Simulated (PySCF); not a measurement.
C₄F₅, charge +1, singlet, geometry from GFN2-xTB (a state made from the parent by changing its charge). Base run: DF-PBE/def2-SVP in PySCF.

Here is a job for PySCF.
```python
from pyscf import gto, scf, dft

mol = gto.Mole()
mol.atom = '''
    F     2.743198    0.804244    0.245972
    C     1.899243   -0.147190    0.458655
    F     2.364052   -1.087245    1.208969
    C     0.640062   -0.098605    0.058325
    C    -0.526683   -0.196664   -0.593644
    F    -0.634069   -0.775430   -1.772718
    C    -1.743915    0.320394   -0.057298
    F    -2.851232    0.235366   -0.660275
    F    -1.801087    0.904442    1.067360
'''
mol.basis = 'def2-svp'
mol.charge = 1
mol.spin = 0
mol.verbose = 4
mol.build()

mf = dft.RKS(mol)
mf.xc = 'pbe'
mf = mf.density_fit(auxbasis='def2-universal-jkfit')
mf.kernel()
```

The base run was repeated with changes; each row names its change, and settings that it needs were set with it.

```json
[
 {"change": "base", "basis functions": "126", "E (Eh)": "-650.07449", "HOMO (eV)": "-12.75", "HOMO-LUMO gap (eV)": "1.79", "core-seconds (rough)": "20"},
 {"change": "basis = LANL2DZ", "basis functions": "81", "E (Eh)": "-650.51365", "HOMO (eV)": "-13.23", "HOMO-LUMO gap (eV)": "1.65", "core-seconds (rough)": "9"},
 {"change": "basis = cc-pVDZ", "basis functions": "126", "E (Eh)": "-650.60217", "HOMO (eV)": "-12.58", "HOMO-LUMO gap (eV)": "1.80", "core-seconds (rough)": "10"},
 {"change": "basis = 6-31G*", "basis functions": "126", "E (Eh)": "-650.55021", "HOMO (eV)": "-12.44", "HOMO-LUMO gap (eV)": "1.80", "core-seconds (rough)": "10"},
 {"change": "basis = pc-1", "basis functions": "126", "E (Eh)": "-650.44224", "HOMO (eV)": "-12.93", "HOMO-LUMO gap (eV)": "1.83", "core-seconds (rough)": "20"},
 {"change": "basis = def2-SV(P)", "basis functions": "126", "E (Eh)": "-650.07449", "HOMO (eV)": "-12.75", "HOMO-LUMO gap (eV)": "1.79", "core-seconds (rough)": "10"},
 {"change": "basis = 6-311G**", "basis functions": "162", "E (Eh)": "-650.74069", "HOMO (eV)": "-12.77", "HOMO-LUMO gap (eV)": "1.81", "core-seconds (rough)": "20"},
 {"change": "basis = 6-31+G*", "basis functions": "162", "E (Eh)": "-650.57930", "HOMO (eV)": "-12.88", "HOMO-LUMO gap (eV)": "1.81", "core-seconds (rough)": "20"},
 {"change": "basis = def2-SVPD", "basis functions": "195", "E (Eh)": "-650.11279", "HOMO (eV)": "-12.94", "HOMO-LUMO gap (eV)": "1.81", "core-seconds (rough)": "20"},
 {"change": "basis = 6-311++G**", "basis functions": "198", "E (Eh)": "-650.75392", "HOMO (eV)": "-12.95", "HOMO-LUMO gap (eV)": "1.81", "core-seconds (rough)": "20"},
 {"change": "basis = aug-cc-pVDZ", "basis functions": "207", "E (Eh)": "-650.64476", "HOMO (eV)": "-12.82", "HOMO-LUMO gap (eV)": "1.81", "core-seconds (rough)": "30"},
 {"change": "basis = aug-pcseg-1", "basis functions": "207", "E (Eh)": "-650.47158", "HOMO (eV)": "-12.85", "HOMO-LUMO gap (eV)": "1.84", "core-seconds (rough)": "30"},
 {"change": "basis = 6-311+G(2d,p)", "basis functions": "243", "E (Eh)": "-650.77349", "HOMO (eV)": "-12.87", "HOMO-LUMO gap (eV)": "1.82", "core-seconds (rough)": "30"}
]
```

Totals compare only among sets that treat the same electrons; sets with core potentials leave the core out.
